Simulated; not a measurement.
Gd II, 63 electrons, occupied as [Xe] 4f7 5d1 6s0.75 6p0.25 (fractional occupations, a model configuration).

All-electron calculation, Dirac Kohn-Sham, PBE, spin-unpolarised, spherical densities, finite nucleus; open shells are shared between the two j in proportion to 2j + 1; Fermi nuclear charge, rms radius 5.1569 fm. Program: a radial shooting solver on a logarithmic mesh with Libxc functionals.

Energy parts (hartree):
total: -11278.9513
kinetic: 12297.5076
electron-nucleus: -27690.3845
Hartree: 4363.5468
exchange-correlation: -249.6211

Orbitals (lengths in bohr, moments of r in powers of bohr; <r^-3> diverges for s and p1/2; r(max) is where P^2 peaks):
| orbital | occ. | eigenvalue (hartree) | r(max) | <r^-3> | <r> | small-component weight |
|---|---|---|---|---|---|---|
| 1s1/2 | 2 | -1839.269 | 0.01392 | - | 0.02191 | 5.68e-02 |
| 2s1/2 | 2 | -303.7475 | 0.07917 | - | 0.09275 | 1.26e-02 |
| 2p1/2 | 2 | -288.4538 | 0.05981 | - | 0.07746 | 1.26e-02 |
| 2p3/2 | 4 | -262.8823 | 0.06564 | 9903 | 0.08430 | 1.17e-02 |
| 3s1/2 | 2 | -67.52794 | 0.2245 | - | 0.2440 | 3.98e-03 |
| 3p1/2 | 2 | -60.89587 | 0.2117 | - | 0.2336 | 3.92e-03 |
| 3p3/2 | 4 | -55.65024 | 0.2240 | 2099 | 0.2467 | 3.66e-03 |
| 3d3/2 | 4 | -44.19204 | 0.1780 | 352.6 | 0.2187 | 3.54e-03 |
| 3d5/2 | 6 | -43.04923 | 0.1815 | 313.5 | 0.2228 | 3.47e-03 |
| 4s1/2 | 2 | -13.79707 | 0.5160 | - | 0.5528 | 1.26e-03 |
| 4p1/2 | 2 | -11.21405 | 0.5203 | - | 0.5647 | 1.19e-03 |
| 4p3/2 | 4 | -10.04659 | 0.5464 | 468.3 | 0.5942 | 1.10e-03 |
| 4d3/2 | 4 | -5.78978 | 0.5542 | 66.81 | 0.6300 | 9.32e-04 |
| 4d5/2 | 6 | -5.57867 | 0.5627 | 58.57 | 0.6404 | 9.08e-04 |
| 5s1/2 | 2 | -2.06890 | 1.197 | - | 1.333 | 2.70e-04 |
| 5p1/2 | 2 | -1.35845 | 1.303 | - | 1.493 | 2.15e-04 |
| 5p3/2 | 4 | -1.19834 | 1.380 | 63.25 | 1.587 | 1.91e-04 |
| 4f5/2 | 3 | -0.57872 | 0.5644 | 8.271 | 0.8575 | 5.37e-04 |
| 4f7/2 | 4 | -0.55093 | 0.5692 | 7.969 | 0.8701 | 5.27e-04 |
| 6s1/2 | 0.75 | -0.34731 | 3.209 | - | 3.656 | 3.73e-05 |
| 5d3/2 | 0.4 | -0.32476 | 1.892 | 3.805 | 2.508 | 7.77e-05 |
| 5d5/2 | 0.6 | -0.31313 | 1.937 | 3.246 | 2.573 | 7.37e-05 |
| 6p1/2 | 0.0833333 | -0.22696 | 3.931 | - | 4.516 | 2.42e-05 |
| 6p3/2 | 0.166667 | -0.21241 | 4.151 | 5.856 | 4.751 | 2.22e-05 |

The highest occupied level is 6p3/2 at -5.780 eV. Summed over all electrons, <r^2> = 61.45 bohr^2, which gives a Langevin (diamagnetic) susceptibility term of -48.7 x 10^-6 cm^3/mol. The density falls to 0.001 e/bohr^3 at r = 4.64 bohr.

Time and hardware: the run behind this took 0.19 s of wall time on one thread (processor not recorded).
